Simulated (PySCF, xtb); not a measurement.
Al(H)2(Me)(AsH3) (CH8AlAs), SMILES [AsH3].[AlH2][CH3] (of its parts, which are bonded in the computed structure), neutral, multiplicity 1.

GFN2-xTB in xtb 6.7.1 at its own geometry gives an orbital gap of 4.35 eV and a dipole moment of 2.09 D.

The structure is a stationary point at PBE0-D3(BJ)/def2-SVP.

Question: What does B3LYP/def2-TZVP in PySCF give? (Estimate from the structure and the level; the computed values follow.)

Answer: gap 6.79 eV (levels -7.31 and -0.52 eV), dipole 3.49 D.
